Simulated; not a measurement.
Relaxations of different proposals for one formula. C4H12Si. Multiplicity 1 throughout.

The numbers are results of PBE0/def2-TZVP, restricted as run, not measurements.

|  | start | first stationary point | final structure | point group | ΔE (kcal/mol) |
|---|---|---|---|---|---|
| A | C[SiH2]C(C)C | minimum | same bonds | Cs | 24.1 |
| B | CC[SiH2]CC | minimum | same bonds | C2v | 25.3 |
| C | CC[SiH](C)C | minimum | same bonds | Cs | 13.0 |
| D | CCC[SiH2]C | minimum | same bonds | Cs | 22.4 |
| E | C[Si](C)(C)C | minimum | same bonds | Td | 0.0 |

ΔE is the electronic energy of the final structure above the lowest one found. Bonds are judged by distance (1.2 times the sum of covalent radii, 1.32 for bridging hydrogen, 1.5 where pieces are held stiffly; atoms across a flat four-ring of two O, N, S or halogen bridges, and doubly bridged s-block atoms, are not joined). An optimiser finds the nearest stationary point, so a lower structure may exist. Each isomer stands in the conformation that its start led to.
